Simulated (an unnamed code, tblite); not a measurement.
Cost and result up the ladder for GeEt2(OAc)2 (C8H16GeO4) (29 atoms). Total charge 0; singlet. Geometry: PBE-D4/def2-SVP.

```tsv
atom	x (Å)	y (Å)	z (Å)
Ge1	-0.634	0.333	0.117
C2	-0.887	1.877	-1.063
C3	-0.295	1.721	-2.467
H4	-0.446	2.744	-0.526
H5	-1.983	2.059	-1.099
H6	-0.461	2.637	-3.071
H7	0.792	1.519	-2.419
H8	-0.757	0.869	-3.002
C9	-1.896	0.054	1.585
C10	-1.882	1.199	2.604
H11	-1.602	-0.911	2.045
H12	-2.901	-0.087	1.136
H13	-2.588	1.003	3.437
H14	-0.874	1.330	3.045
H15	-2.176	2.168	2.149
O16	0.979	0.471	1.039
C17	2.104	0.246	0.340
C18	3.323	0.156	1.228
O19	2.118	0.100	-0.875
H20	4.241	0.188	0.617
H21	3.280	-0.806	1.778
H22	3.322	0.965	1.983
O23	-0.674	-1.114	-1.048
C24	-0.163	-2.272	-0.588
C25	-0.065	-3.322	-1.669
O26	0.206	-2.424	0.568
H27	0.155	-4.307	-1.222
H28	0.758	-3.037	-2.356
H29	-0.994	-3.358	-2.269
```

The unnamed code on 2 threads of AMD EPYC 7R13 on a shared host and a share (18 GiB) of an NVIDIA H100 80GB HBM3; xTB runs through tblite. Times are rough, summed over both states, and most runs start from the orbitals of an earlier one. PBE0-D4/def2-TZVP serves as the yardstick here, not as an exact answer. The other state is a triplet.

The xTB rows come from tblite. Single mean-field runs in def2-TZVP are fitted with def2-universal-jkfit. HOMO above LUMO, or a gap near zero within one spin, warns that the state may not be the lowest or that an electron is smeared out.

xTB has no spin-polarisation term.

| level | functions | wall time | vertical triplet (eV) | difference from PBE0-D4/def2-TZVP (eV) | remarks |
| --- | --- | --- | --- | --- | --- |
| GFN2-xTB | 73 | – | 4.99 | -0.14 | – |
| GFN1-xTB | 89 | – | 5.55 | 0.42 | – |
| PBE0-D4/def2-TZVP | 516 | 20 s | 5.13 | 0.00 | – |
| PBE-D4/def2-TZVP | 516 | 22 s | 5.11 | -0.02 | gap within one spin near zero (triplet) |
| r2SCAN-D4/def2-TZVP (with forces) | 516 | 24 s | 5.06 | -0.08 | – |
